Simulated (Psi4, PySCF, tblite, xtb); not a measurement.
Approach curve of the dimer Cl6Si2 ··· C2H4 (SMILES Cl[Si](Cl)(Cl)[Si](Cl)(Cl)Cl and C=C). Monomers: optimised at B3LYP-D3(BJ) (def2-TZVP), held rigid. Orientation: lowest of the rigid-body minima from ten starts at GFN2-xTB. Only R, the distance of the centres of mass, is varied, so the lowest point isn't the relaxed dimer.

Geometry at R = 4.42 Å (first 8 atoms: monomer A):
```
14

Cl     2.0826    -0.4737    -1.5939
Si     1.1444    -0.1080     0.1843
Cl     1.8635     1.6235     0.9974
Cl     1.4772    -1.6614     1.4696
Si    -1.1444     0.1079    -0.1842
Cl    -1.4775     1.6661    -1.4638
Cl    -1.8623    -1.6208    -1.0042
Cl    -2.0835     0.4664     1.5950
C     -1.3718    -0.0593    -4.4016
C     -0.1910    -0.6433    -4.2626
H     -1.4738     0.9180    -4.8576
H     -2.2855    -0.5342    -4.0653
H      0.7226    -0.1684    -4.5989
H     -0.0890    -1.6207    -3.8066
```

Levels of theory: SAPT0/jun-cc-pVDZ, frozen core (Psi4); RHF/STO-3G = restricted Hartree-Fock/STO-3G, no counterpoise correction run with PySCF 2.14.0; GFN1-xTB (xtb); PBE-D3(BJ)/def2-TZVP, counterpoise-corrected (Psi4); GFN2-xTB (tblite).

Interaction energies in kJ/mol (negative: bound); R is the distance of the centres of mass, d the Cl7···H12 distance.

```json
[
 {"R / Å": "4.04", "d / Å": "2.93", "SAPT0/jun-cc-pVDZ": "12.44", "RHF/STO-3G": "17.41", "GFN1-xTB": "-1.99", "PBE-D3(BJ)/def2-TZVP": "4.69", "GFN2-xTB": "-7.34"},
 {"R / Å": "4.18", "d / Å": "3.06", "SAPT0/jun-cc-pVDZ": "5.45", "RHF/STO-3G": "9.87", "GFN1-xTB": "-5.25", "PBE-D3(BJ)/def2-TZVP": "-1.39", "GFN2-xTB": "-9.69"},
 {"R / Å": "4.42", "d / Å": "3.28", "SAPT0/jun-cc-pVDZ": "-0.91", "RHF/STO-3G": "3.16", "GFN1-xTB": "-7.27", "PBE-D3(BJ)/def2-TZVP": "-6.63", "GFN2-xTB": "-10.70"},
 {"R / Å": "4.61", "d / Å": "3.45", "SAPT0/jun-cc-pVDZ": "-3.01", "RHF/STO-3G": "0.88", "GFN1-xTB": "-7.32", "PBE-D3(BJ)/def2-TZVP": "-8.00", "GFN2-xTB": "-10.21"},
 {"R / Å": "4.80", "d / Å": "3.63", "SAPT0/jun-cc-pVDZ": "-3.78", "RHF/STO-3G": "-0.09", "GFN1-xTB": "-6.82", "PBE-D3(BJ)/def2-TZVP": "-8.08", "GFN2-xTB": "-9.28"},
 {"R / Å": "5.08", "d / Å": "3.89", "SAPT0/jun-cc-pVDZ": "-3.74", "RHF/STO-3G": "-0.50", "GFN1-xTB": "-5.77", "PBE-D3(BJ)/def2-TZVP": "-7.09", "GFN2-xTB": "-7.63"},
 {"R / Å": "5.44", "d / Å": "4.23", "SAPT0/jun-cc-pVDZ": "-3.03", "RHF/STO-3G": "-0.46", "GFN1-xTB": "-4.42", "PBE-D3(BJ)/def2-TZVP": "-5.31", "GFN2-xTB": "-5.61"},
 {"R / Å": "5.89", "d / Å": "4.66", "SAPT0/jun-cc-pVDZ": "-2.08", "RHF/STO-3G": "-0.30", "GFN1-xTB": "-3.03", "PBE-D3(BJ)/def2-TZVP": "-3.41", "GFN2-xTB": "-3.63"},
 {"R / Å": "6.62", "d / Å": "5.36", "SAPT0/jun-cc-pVDZ": "-1.05", "RHF/STO-3G": "-0.14", "GFN1-xTB": "-1.56", "PBE-D3(BJ)/def2-TZVP": "-1.55", "GFN2-xTB": "-1.70"},
 {"R / Å": "7.66", "d / Å": "6.37", "SAPT0/jun-cc-pVDZ": "-0.41", "RHF/STO-3G": "-0.05", "GFN1-xTB": "-0.60", "PBE-D3(BJ)/def2-TZVP": "-0.53", "GFN2-xTB": "-0.58"},
 {"R / Å": "8.93", "d / Å": "7.62", "SAPT0/jun-cc-pVDZ": "-0.15", "RHF/STO-3G": "-0.02", "GFN1-xTB": "-0.20", "PBE-D3(BJ)/def2-TZVP": "-0.19", "GFN2-xTB": "-0.16"}
]
```

Lowest grid point: SAPT0/jun-cc-pVDZ -3.78 kJ/mol at R = 4.80 Å; RHF/STO-3G -0.50 kJ/mol at R = 5.08 Å; GFN1-xTB -7.32 kJ/mol at R = 4.61 Å; PBE-D3(BJ)/def2-TZVP -8.08 kJ/mol at R = 4.80 Å; GFN2-xTB -10.70 kJ/mol at R = 4.42 Å.
